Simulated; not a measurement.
The numbers below are computed, except where a source is named.
Species: Ts27+. Configuration: [Xe] 4f14 5d(3/2: 4, 5/2: 5) 5f(5/2: 6, 7/2: 5) 6s2 (not the ground configuration). Code: a radial shooting solver on a logarithmic mesh with Libxc functionals. Model: Dirac Kohn-Sham, PBE, spin-unpolarised, spherical densities, finite nucleus; Fermi nuclear charge, rms radius 6.13 fm (estimated from 0.836 A^(1/3) + 0.57 fm).

X-ray form factor f0, the Fourier transform of the density (f0(0) = 90):

sin(theta)/lambda (1/angstrom),f0 (electrons)
0.05,89.773
0.1,89.100
0.15,87.999
0.2,86.501
0.25,84.647
0.3,82.485
0.4,77.455
0.5,71.866
0.6,66.143
0.8,55.569
1,47.188
1.25,39.763
1.5,34.546
2,26.818

The run behind this took 0.24 s (wall time) on one thread (processor not recorded).
